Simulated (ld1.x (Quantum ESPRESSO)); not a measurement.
## Ra (Z = 88) TM: all-electron and pseudo phase curves

| Property | Result |
| --- | --- |
| Element | radium (Ra) |
| Generator | ld1.x (Quantum ESPRESSO) 7.5 |
| Type | norm-conserving Troullier–Martins (Kleinman–Bylander form) |
| Functional | Wu–Cohen |
| Relativity | scalar-relativistic |
| Frozen core | [Rn] |
| Valence charge | 2 |
| Reference configuration | 6d0 7s0.5 7p0 (charge +1.5) |
| Partial waves | 7s (bound): rc 4.05 bohr; 7p (bound, empty): rc 4.20 bohr; 6d (bound, empty): rc 4.20 bohr |
| Local potential | all-electron potential smoothed inside 4.00 bohr (lloc = -1) |
| Core correction | a·sin(br)/r model core, default radius (core density twice the valence density) |

The phase is arctan(r·u′/u) with u = r·R(r), unwrapped; energies in Ry, scanned from -3 to 5 Ry. A pole is an energy at which the radial function vanishes at the test radius. The pseudo phase is shifted by a multiple of π to meet the all-electron one at the reference energy, and phase errors are pseudo minus all-electron; the curves can meet again beyond the range given. Levels narrower than the energy grid can be missing from the lists of poles.

```tsv
channel	radius (bohr)	reference energy (Ry)	poles, all-electron	poles, pseudo	unbroken range about the reference energy with phases within 0.05 rad	phase error 1 Ry above the reference energy (rad)
s	4.56	-0.73	-0.18, 2.93	-0.19, 2.40	below 0.5	-0.020
p	4.56	-0.48	-1.84, 0.59, 3.97	0.47, 4.71	-1.7 to 1.0	-0.030
d	4.56	-0.64	-0.42, 1.91	-0.42, 2.48	below 0.2	+0.138
```

Note: ghost state, extra bound levels that the all-electron valence spectrum of the same l lacks: p at -392.0 eV. A true bound ghost makes a file unfit for plane-wave use.

Phases in the s channel:

```tsv
E (Ry)	all-electron	pseudo
-3.00	1.420	1.418
-2.52	1.397	1.395
-2.04	1.360	1.358
-1.56	1.284	1.282
-1.08	0.974	0.970
-0.60	-1.250	-1.251
-0.12	-1.590	-1.597
0.36	-1.722	-1.750
0.84	-1.964	-2.214
1.32	-3.789	-4.349
1.80	-4.509	-4.613
2.28	-4.636	-4.697
2.76	-4.696	-4.755
3.24	-4.740	-4.822
3.72	-4.785	-4.980
4.20	-4.857	-6.675
4.68	-5.072	-7.649
```

The calculation behind this took 2 s on one thread (processor not recorded).
